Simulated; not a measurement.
Kinetic energies: the exact non-interacting value of the Kohn-Sham orbitals and orbital-free approximations, in hartree. Species: Gd3+ [Xe] 4f7; Rg [Rn] 5f14 6d10 7s1. All-electron calculation, non-relativistic Kohn-Sham, r2SCAN, spin-polarised, spherical densities, point nucleus; meta-GGA in the generalised Kohn-Sham scheme. Program: a radial shooting solver on a logarithmic mesh with Libxc functionals. Every spin shell is full or empty, so the densities are truly spherical. Functionals are evaluated on that one density, not self-consistently.

functional         Gd3+       Rg
exact           10819.6  40075.5
Thomas-Fermi      10281    38417
von Weizsacker   4146.0    12705
TF + vW           14427    51122
TF + vW/9         10741    39829
TF + vW/5         11110    40958
LC94              10820    40095
APBEK             10824    40099
revAPBEK          10841    40145
Thakkar           10742    39734
Pearson           10721    39781
LKT               12702    45722
PG1               12291    44464
DePristo-Kress    10799    39998
Ernzerhof         10767    39899

Time and hardware: of two timed runs behind this, the shorter took 0.27 s of wall time and the longer 0.44 s, on one thread (processor not recorded).
